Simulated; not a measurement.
Task: The mean radii <r> (bohr) of the occupied orbitals of an atom or ion are listed with their occupations. All-electron calculation, non-relativistic Kohn-Sham, PBE, spin-polarised, spherical densities, point nucleus. Program: a radial shooting solver on a logarithmic mesh with Libxc functionals.

orbital  occ.      <r>
1s up       1  0.01662
1s down     1  0.01662
2s up       1  0.06958
2s down     1  0.06958
2p up       3  0.05868
2p down     3  0.05868
3s up       1   0.1734
3s down     1   0.1734
3p up       3   0.1645
3p down     3   0.1644
3d up       5   0.1425
3d down     5   0.1425
4s up       1   0.3700
4s down     1   0.3699
4p up       3   0.3695
4p down     3   0.3694
4d up       5   0.3659
4d down     5   0.3656
4f up       7   0.3528
4f down     7   0.3522
5s up       1   0.7400
5s down     1   0.7389
5p up       3   0.7634
5p down     3   0.7628
5d up       5   0.8174

Name the element and its charge. Open shells, if any, are filled with parallel spins first.

Result: Z = 91, protactinium, charge +18: Pa18+ in [Xe] 4f14 5d5. The 1s radius gives Z: for a bare nucleus <r> = 1.5/Z, 0.01648 bohr for Z = 91, and screening makes it slightly larger (0.01662 here). The occupations add up to 73, and the charge is Z minus that.

Timing: the run behind this needed 0.23 s on one thread (processor not recorded).
